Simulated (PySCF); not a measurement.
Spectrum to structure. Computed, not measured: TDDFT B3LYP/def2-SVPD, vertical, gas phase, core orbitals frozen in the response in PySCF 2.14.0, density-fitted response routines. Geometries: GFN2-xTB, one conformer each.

```
state  E (eV)       f
   S1    5.15  0.0002
   S2    5.64   0.263
   S3    5.67  0.0029
   S4    5.87  0.0028
   S5    5.99   0.011
   S6    6.30  0.0001
   S7    6.51   0.015
   S8    6.54   0.028
```

Orbital energies (eV): HOMO-3 -8.87, HOMO-2 -8.69, HOMO-1 -8.45, HOMO -6.02, LUMO -0.05, LUMO+1 -0.02, LUMO+2 0.49.

Question: Which candidate is it?
A. `CSCOC(=S)O[SiH3]`
B. `Fc1csc([SiH3])p1`
C. `C=CSCCC[SiH3]`
D. `FCC[C@H](F)[SiH2][SiH3]`

Answer: C. Its S1 lies at 5.15 eV; the nearest of the others has S1 at 4.65 eV. S1 is HOMO→LUMO (82%), HOMO→LUMO+2 (11%). Löwdin shares by element: HOMO sulfur 49%, carbon 44% or more; LUMO (one of a set within 0.03 eV) sulfur 18%, carbon 17% or more, silicon 17% (atoms not listed hold the other 47%). At the same level the other candidates give, for their lowest levels:
- `FCC[C@H](F)[SiH2][SiH3]`: 6.84 eV (f 0.047); 7.00 eV (f 0.010); 7.30 eV (f 0.016); 7.40 eV (f 0.089); 7.64 eV (f 0.100); T1 6.16 eV; HOMO -8.03, LUMO -0.38 eV
- `Fc1csc([SiH3])p1`: 4.65 eV (f 0.061); 4.83 eV (f 0.129); 5.12 eV (f 0.006); 5.41 eV (f 0.001); 5.64 eV (f 0.001); T1 3.07 eV; HOMO -7.05, LUMO -2.02 eV
- `CSCOC(=S)O[SiH3]`: 3.78 eV (f 0.000); 4.88 eV (f 0.001); 5.19 eV (f 0.016); 5.50 eV (f 0.004); 5.70 eV (f 0.127); T1 3.47 eV; HOMO -6.39, LUMO -1.25 eV

Conformer computed: `[CH2:1]=[CH:2][S:3][CH2:4][CH2:5][CH2:6][SiH3:7]`: C1–C2–S3–C4 0°, C2–S3–C4–C5 179°, S3–C4–C5–C6 179°, C4–C5–C6–Si7 -179°.
Triplets come from the Tamm–Dancoff approximation.

Cost: 4 timed runs behind this (TDDFT B3LYP/def2-SVPD; inputs of 11 to 19 atoms) took 48 s to 1.7 min of wall time each, on one thread of Arm Neoverse N1 or Arm Neoverse V2. The hosts were shared with other jobs, which can slow a run.
